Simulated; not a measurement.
Calculated with an electronic-structure code (gas phase, PBE0-D4/def2-TZVP geometries, no zero-point term in ΔE). CCSD(T)/CBS is the MP2 limit (def2-TZVPP, def2-QZVPP) plus CCSD(T) − MP2 in def2-TZVPP, frozen cores. Functionals use def2-TZVPP. One conformer a species, not always the lowest.

Reaction (formal exchange of groups at the Si–C bond): `C[SiH](N)Cl` + `N[SiH2]CCF` → `N[SiH2][SiH](N)Cl` + `CCCF`

`C[SiH](N)Cl`:

Cartesian coordinates in Å:
```
C 0.576 1.233 0.366
Si -0.533 -0.069 -0.347
N -0.186 -1.581 0.361
Cl -0.266 -0.027 -2.411
H 0.374 2.203 -0.093
H 0.424 1.315 1.445
H 1.625 0.989 0.181
H -1.976 0.193 -0.143
H 0.769 -1.896 0.435
H -0.806 -2.360 0.205
```

`N[SiH2]CCF`:

```xyz
13

N     1.829   -1.115    0.980
Si    0.516   -0.923   -0.113
C    -0.244    0.773    0.151
C    -1.440    1.053   -0.717
F    -1.966    2.308   -0.439
H     1.675   -1.058    1.974
H     2.549   -1.787    0.770
H    -0.578   -1.935    0.021
H     1.080   -1.060   -1.483
H     0.532    1.525   -0.022
H    -0.537    0.850    1.205
H    -2.240    0.325   -0.549
H    -1.177    1.044   -1.780
```

`N[SiH2][SiH](N)Cl`:

```xyz
12

N    -0.353   -1.680   -0.961
Si    0.311   -1.207    0.561
Si    0.532    1.112    0.387
N    -1.015    1.815    0.251
Cl    1.736    1.366   -1.312
H     0.126   -1.378   -1.797
H    -0.716   -2.613   -1.079
H    -0.661   -1.602    1.617
H     1.630   -1.807    0.927
H     1.261    1.819    1.467
H    -1.715    1.360   -0.314
H    -1.136    2.815    0.254
```

`CCCF`:

```xyz
11

C    -0.954   -0.863    0.050
C     0.273   -0.119    0.546
C     0.795    0.890   -0.444
F    -0.157    1.873   -0.678
H    -1.767   -0.169   -0.169
H    -1.311   -1.577    0.795
H    -0.734   -1.419   -0.867
H     0.053    0.395    1.487
H     1.087   -0.822    0.758
H     1.022    0.422   -1.408
H     1.694    1.389   -0.070
```

| level | ΔE (kcal/mol) |
| --- | --- |
| r2SCAN-D4 | 12.4 |
| PBE0-D4 | 10.4 |
| ωB97M-V | 13.8 |
| B2PLYP | 12.6 |
| SCS-MP2/def2-TZVPP | 13.2 |
| CCSD(T)/def2-TZVPP | 12.3 |
| HF/CBS(def2) | 13.2 |
| CCSD/CBS(def2) | 12.6 |

Problem. What does CCSD(T)/CBS give? (Best estimate.)

Solution. Computed: +12.4 kcal/mol. The listed levels differ from it by 0.0, -2.0, 1.4, 0.2, 0.8, -0.1, 0.8, 0.2 kcal/mol.

Largest T1 diagnostic among the species: 0.011.

The D4 term adds −0.8 kcal/mol with B3LYP and −0.5 kcal/mol with PBE0; it sums over pairs of atoms, weighted by their polarisabilities, and B3LYP, whose exchange is more repulsive, gets the larger term. From PBE to PBE0 (25 % exact exchange), in def2-TZVPP and without D4, ΔE moves by +1.0 kcal/mol.

B3LYP here is the variant with VWN-RPA as its local correlation; programs differ in this.

CCSD(T)/CBS has its own doubt, a few kJ/mol and more with outer-core shells, so smaller differences from it don't rank the levels.

Wall-clock times of runs on species here (10 to 13 atoms): PBE0-D4/def2-TZVPP single point (4 runs), 1.7 to 3.7 s each on 2 to 4 threads; r2SCAN-D4/def2-TZVPP single point (4 runs), 2.6 to 6 s each on 2 to 4 threads; wB97M-V/def2-TZVPP single point (4 runs), 4.8 to 14 s each on 2 to 4 threads; MP2/def2-QZVPP single point (4 runs), 13 to 36 s each on 2 to 4 threads; PBE0-D4/def2-TZVP vibrational analysis (3 runs), 71 s to 2.7 min each on 2 to 4 threads, plus one NVIDIA H100 GPU for one of the runs; CCSD(T)/def2-TZVPP single point (4 runs), 6 s to 4.6 min each on 2 to 4 threads, plus one NVIDIA H100 GPU for one of the runs. They ran on various AMD EPYC, Arm Neoverse and Intel Xeon processors (where recorded). Some hosts and some GPUs were shared with other jobs. The program was a development build.
